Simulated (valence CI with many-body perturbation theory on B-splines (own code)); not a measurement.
**Lv⁴³⁺: calculated level list**

Method: configuration interaction combined with many-body perturbation theory (CI+MBPT): five valence electrons over a frozen Dirac-Fock core [Xe] 4f14, a basis of 7 s, 7 p, 8 d, 6 f, 4 g, 1 h functions for each j, with the one-electron correlation potential Σ1, the two-electron term Σ2, the three-electron term Σ3, Breit, model QED; selected CI, second order for the rest, scaled by the run's own slope (own B-spline code, finite nucleus).

No measured spectrum was set against this ion. As an estimate, large intervals hold to a few tenths of a per cent, small ones and those within an open d or f shell to about a per cent. Excitations out of the core, of the other parity, are not computed and may begin above about 142 eV (a cautious bound); beyond it only levels of the ground parity were kept, without lifetimes. The start configuration was taken from a lighter ion of the sequence.

Levels 1 to 37 of 37, with energies above the lowest level, (5d3/2^4 5d5/2) J=5/2. "Leading %" is the weight of the configuration and term that name the level; weights of strongly mixed levels are sums over their largest components and can fall short. In the jj column 3d3/2^4 stands for four electrons in 3d with j = 3/2. Lifetimes count E1, E2, E3, M1 and M2 decay at the calculated energies, and are blank where another channel may lead or the interval is too uncertain; long ones can be off by a factor of two.

```tsv
No.	Configuration	Term	J	E (cm⁻¹)	Leading %	Leading jj	g	Lifetime
1	5d⁵	²D	5/2	0	28	5d3/2^4 5d5/2 (99 %)	1.232	
2	5d⁵	⁶S	5/2	358140	29	5d3/2^3 5d5/2^2 (98 %)	1.325	748 ns
3	5d⁵	⁴G	7/2	389540	29	5d3/2^3 5d5/2^2 (100 %)	1.176	1.67 μs
4	5d⁵	⁴D	3/2	394200	37	5d3/2^3 5d5/2^2 (99 %)	1.118	831 ns
5	5d⁵	²H	11/2	397720	47	5d3/2^3 5d5/2^2 (100 %)	1.094	
6	5d⁵	²G	9/2	410400	37	5d3/2^3 5d5/2^2 (99 %)	1.132	402 μs
7	5d⁵	²D	5/2	420380	41	5d3/2^3 5d5/2^2 (99 %)	1.122	41.1 μs
8	5d⁵	²F	7/2	431350	40	5d3/2^3 5d5/2^2 (99 %)	1.057	50.1 μs
9	5d⁵	²S	1/2	432720	37	5d3/2^3 5d5/2^2 (98 %)	1.702	133 μs
10	5d⁵	²D	3/2	482610	67	5d3/2^3 5d5/2^2 (98 %)	0.813	12.3 μs
11	5d⁵	⁶S	5/2	743900	40	5d3/2^2 5d5/2^3 (98 %)	1.351	405 ns
12	5d⁵	⁴D	7/2	769890	52	5d3/2^2 5d5/2^3 (100 %)	1.213	686 ns
13	5d⁵	⁴G	11/2	775120	51	5d3/2^2 5d5/2^3 (100 %)	1.099	1.03 μs
14	5d⁵	⁴G	9/2	778480	65	5d3/2^2 5d5/2^3 (99 %)	1.147	1.02 μs
15	5d⁵	⁴D	1/2	788120	79	5d3/2^2 5d5/2^3 (99 %)	0.413	548 ns
16	5d⁵	²I	13/2	792730	100	5d3/2^2 5d5/2^3 (100 %)	1.072	5.16 μs
17	5d⁵	⁴P	3/2	794900	54	5d3/2^2 5d5/2^3 (99 %)	1.160	438 ns
18	5d⁵	²F	5/2	796700	42	5d3/2^2 5d5/2^3 (99 %)	1.020	751 ns
19	5d⁵	²H	9/2	814810	52	5d3/2^2 5d5/2^3 (100 %)	1.108	696 ns
20	5d⁵	²G	7/2	819760	61	5d3/2^2 5d5/2^3 (100 %)	0.988	2.12 μs
21	5d⁵	⁴F	5/2	822780	66	5d3/2^2 5d5/2^3 (99 %)	1.057	628 ns
22	5d⁵	²D	3/2	822940	81	5d3/2^2 5d5/2^3 (98 %)	0.872	1.62 μs
23	5d⁵	⁴P	1/2	840130	51	5d3/2^2 5d5/2^3 (96 %)	1.738	920 ns
24	5d⁵	²G	7/2	843720	49	5d3/2^2 5d5/2^3 (99 %)	1.032	1.32 μs
25	5d⁵	²G	9/2	866810	81	5d3/2^2 5d5/2^3 (99 %)	1.105	2.45 μs
26	5d⁵	²P	3/2	902260	74	5d3/2^2 5d5/2^3 (99 %)	1.183	2.30 μs
27	5d⁵	²D	5/2	916800	83	5d3/2^2 5d5/2^3 (98 %)	1.180	1.53 μs
28	5d⁵	⁴P	5/2	1163200	32	5d3/2 5d5/2^4 (99 %)	1.271	
29	5d⁵	²F	7/2	1190500	28	5d3/2 5d5/2^4 (99 %)	1.185	
30	5d⁵	⁴D	3/2	1196100	33	5d3/2 5d5/2^4 (99 %)	1.040	
31	5d⁵	²H	11/2	1198900	52	5d3/2 5d5/2^4 (99 %)	1.080	
32	5d⁵	²G	9/2	1213500	47	5d3/2 5d5/2^4 (99 %)	1.122	
33	5d⁵	²D	5/2	1225000	54	5d3/2 5d5/2^4 (98 %)	1.113	
34	5d⁵	²G	7/2	1233600	46	5d3/2 5d5/2^4 (99 %)	1.031	
35	5d⁵	²S	1/2	1245800	40	5d3/2 5d5/2^4 (98 %)	1.465	
36	5d⁵	²D	3/2	1293300	73	5d3/2 5d5/2^4 (98 %)	0.847	
37	5d⁵	²D	5/2	1605200	34	5d5/2^5 (99 %)	1.172
```

The ionisation energy to 5d⁴ ³P0 of the next ion comes out as 1650.4 eV. All 37 levels together are meant to be complete up to 1148600 cm⁻¹.

Timing: the run behind this needed 8.2 min on one thread of Intel Xeon at 2.3 GHz. The host was shared with other jobs, which can slow a run.
